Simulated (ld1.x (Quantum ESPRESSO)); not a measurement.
# PBE TM dataset for hydrogen (H), scalar-relativistic all-electron reference.

ld1.x (Quantum ESPRESSO) 7.5 was run on this input:

```
&input
   title='H', zed=1., rel=1, dft='PBE', iswitch=3,
   config='1s1 2p-2',
   nld=2, rlderiv=0.70, eminld=-2.0, emaxld=5.0, deld=0.02
 /
 &inputp
   pseudotype=2, tm=.true., lloc=-2, rcloc=0.55,
   nlcc=.false.,
   file_pseudopw='H.UPF', file_wfcaegen='ae.wfc', file_wfcncgen='nc.wfc', file_beta='beta', file_chi='chi'
 /
2
1S  1  0   1.00   0.00  0.65  0.65  0.0
2P  2  1  -2.00   0.30  0.50  0.50  0.0
 &test
   configts(1)='1s1'
 /
```

Command:

```bash
ld1.x < H.in > H.out
```

Output (shortened: banner, matrices, multipoles, cross overlaps and the repeated all-electron block are left out):

```
Program LD1 v.7.5
     --------------------------- All-electron run ----------------------------

     H
     scalar relativistic calculation

     atomic number is  1.00
     dft =PBE   lsd =0 sic =0 latt =0  beta=0.20 tr2=1.0E-14
     Exchange-correlation= PBE
                           (   1   4   3   4   0   0   0)
     mesh = 929 r(mesh) =  99.48432 a.u. xmin = -7.00 dx = 0.01250
     1 Ry =  13.60569312 eV, c = 137.03599908

     n l     nl                  e(Ry)          e(Ha)          e(eV)
     1 0     1S 1( 1.00)        -0.4772        -0.2386        -6.4927

     final scf error:  1.6E-15 reached in  21 iterations

     Etot =      -0.917879 Ry,      -0.458940 Ha,     -12.488386 eV

     Ekin =       0.894520 Ry,       0.447260 Ha,      12.170568 eV
     Encl =      -1.889285 Ry,      -0.944642 Ha,     -25.705025 eV
     Eh   =       0.579625 Ry,       0.289813 Ha,       7.886206 eV
     Exc  =      -0.502741 Ry,      -0.251370 Ha,      -6.840135 eV

     normalization and overlap integrals

     s(1S/1S) =  1.000000  <r> =   1.6358  <r2> =    3.6635  r(max) =   1.0253

     ------------------------ End of All-electron run ------------------------

     --------------------- Generating NC pseudopotential ---------------------

      Generating local potential from pseudized AE potential:
      Matching radius rcloc =   0.5500
      Enforcing V''(0)=0 (lloc=-2)

      Local pseudo, rcloc= 0.549 Estimated cut-off energy=    94.31 Ry

      Wfc   1S  rcut= 0.654  Using Troullier-Martins method

      Wfc   2P  rcut= 0.497  Using Troullier-Martins method

     ------------------- End of pseudopotential generation -------------------

     Computing logarithmic derivative in   0.70031
     Computing logarithmic derivative in   0.70031
     Computing the partial wave expansion
     R is outside the sphere for l=    0 j= 0.00
     R is outside the sphere for l=    1 j= 0.00

     ---------------------- Testing the pseudopotential ----------------------

     H
     scalar relativistic calculation

     atomic number is  1.00   valence charge is  1.00
     dft =PBE   lsd =0 sic =0 latt =0  beta=0.20 tr2=1.0E-14
     mesh = 929 r(mesh) =  99.48432 xmin = -7.00 dx = 0.01250

     n l     nl             e AE (Ry)        e PS (Ry)    De AE-PS (Ry)
     1 0     1S   1( 1.00)       -0.47721       -0.47721        0.00001

     eps = 1.9E-15  iter =  4

     Etot =      -0.917879 Ry,      -0.458940 Ha,     -12.488386 eV
     Etotps =    -0.917828 Ry,      -0.458914 Ha,     -12.487688 eV

     Ekin =       0.888952 Ry,       0.444476 Ha,      12.094805 eV
     Encl =      -1.761305 Ry,      -0.880652 Ha,     -23.963769 eV
     Ehrt =       0.579569 Ry,       0.289785 Ha,       7.885444 eV
     Ecxc =      -0.502575 Ry,      -0.251288 Ha,      -6.837882 eV
     Epseu=      -0.122470 Ry,      -0.061235 Ha,      -1.666286 eV

     ---------------------- End of pseudopotential test ----------------------
```

Generation and configuration tests took about 0.26 s on one core of a shared server CPU.

Transferability test of the new file with ld1.x, input:

```
&input
   title='H', zed=1., rel=1, dft='PBE', iswitch=2,
   config='1s1 2p-2'
 /
 &test
   file_pseudo='H.UPF', nconf=2,
   configts(1)='1s1',
   configts(2)='1s0.5'
 /
```

```bash
ld1.x < H.test.in > H.test.out
```

Pseudopotential blocks of its output, shortened (energy terms left out):

```
     ---------------------- Testing the pseudopotential ----------------------

     n l     nl             e AE (Ry)        e PS (Ry)    De AE-PS (Ry)
     1 0     1S   1( 1.00)       -0.47721       -0.47721        0.00001

     eps = 7.5E-15  iter =  3

     Etot =      -0.917879 Ry,      -0.458940 Ha,     -12.488386 eV
     Etotps =    -0.917828 Ry,      -0.458914 Ha,     -12.487687 eV

     ---------------------- End of pseudopotential test ----------------------

          ---------------------- Testing the pseudopotential ----------------------

     n l     nl             e AE (Ry)        e PS (Ry)    De AE-PS (Ry)
     1 0     1S   1( 0.50)       -0.93203       -0.93200       -0.00002

     eps = 4.8E-15  iter =  4

     Etot =      -0.567897 Ry,      -0.283948 Ha,      -7.726632 eV
     Etotps =    -0.567847 Ry,      -0.283923 Ha,      -7.725947 eV
     dEtot_ae =       0.349982 Ry
     dEtot_ps =       0.349981 Ry,   Delta E=       0.000001 Ry

     ---------------------- End of pseudopotential test ----------------------
```
